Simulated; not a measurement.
The same redistribution along the group B, Al, Ga.

Gas-phase electronic energies from the program, PBE0-D4/def2-TZVP geometries. CCSD(T)/CBS adds triple-zeta CCSD(T) − MP2 to the extrapolated MP2 energy (def2 sets, frozen cores). Functionals use def2-TZVPP. For Br, Ga outer-core shells are correlated without core-valence functions, which leaves a few kJ/mol of doubt a bond. Scalar relativity is left out up to krypton. One conformer a species, not always the lowest.

| reaction | CCSD/CBS(def2) (kJ/mol) | HF/CBS(def2) (kJ/mol) | ωB97X-V (kJ/mol) |
| --- | --- | --- | --- |
| `OB(Br)O[SiH3]` + `C[SiH](N)O` → `OB(O)Br` + `C[SiH](N)O[SiH3]` | -16 | -20 | -17 |
| `[OH][Al]([Br])[O][SiH3]` + `C[SiH](N)O` → `[OH][Al]([OH])[Br]` + `C[SiH](N)O[SiH3]` | 2 | 5 | 0 |
| `[OH][Ga]([Br])[O][SiH3]` + `C[SiH](N)O` → `[OH][Ga]([OH])[Br]` + `C[SiH](N)O[SiH3]` | -7 | -6 | -8 |

(1) Give the CCSD(T)/CBS values in the same order. (Estimate.)

Largest T1 diagnostic: 0.012, for `[OH][Ga]([OH])[Br]`.

Answers

(1) The calculation gave: -15, 1, -7 kJ/mol.

Wall times of runs on species here: PBE0-D4/def2-TZVP vibrational analysis (7 runs), 27 s to 2.5 min each. They ran on 2 to 4 threads of AMD EPYC 7R13 or AMD EPYC 9R45 (where recorded), plus one NVIDIA H100 GPU for 2 of the runs. Some shared hosts and GPUs; development build.
